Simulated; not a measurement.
Results of a calculation; reference values are marked as such.
Task: All-electron atom: Sg3+ in [Rn] 5f14 6d3. Level of theory: Dirac Kohn-Sham, PBE, spin-unpolarised, spherical densities, point nucleus; open shells fill j = l - 1/2 first (a radial shooting solver on a logarithmic mesh with Libxc functionals).

Spin-orbit splittings of the eigenvalues, e(l+1/2) - e(l-1/2), with zeta = 2 splitting/(2l+1) and mean radii in bohr:

| shell | occ. | splitting (eV) | zeta (eV) | <r> j=l-1/2 | <r> j=l+1/2 |
|---|---|---|---|---|---|
| 2p | 6 | 7996 | 5331 | 0.03519 | 0.04757 |
| 3p | 6 | 1910 | 1273 | 0.1092 | 0.1313 |
| 3d | 10 | 346.7 | 138.7 | 0.1122 | 0.1184 |
| 4p | 6 | 531.8 | 354.6 | 0.2487 | 0.2898 |
| 4d | 10 | 90.26 | 36.10 | 0.2821 | 0.2934 |
| 4f | 14 | ? | ? | 0.2738 | 0.2791 |
| 5p | 6 | 144.9 | 96.62 | 0.5179 | 0.6019 |
| 5d | 10 | 20.97 | 8.387 | 0.6470 | 0.6741 |
| 5f | 14 | 3.702 | 1.058 | 0.8517 | 0.8753 |
| 6p | 6 | 25.37 | 16.91 | 1.179 | 1.429 |
| 6d | 3 | 1.856 | 0.7424 | 1.934 | 2.041 |

Estimate the 4f splitting.

Result: 25.90 eV (zeta = 7.399 eV).

Run time: the run behind this took 0.22 s of wall time on one thread (processor not recorded).
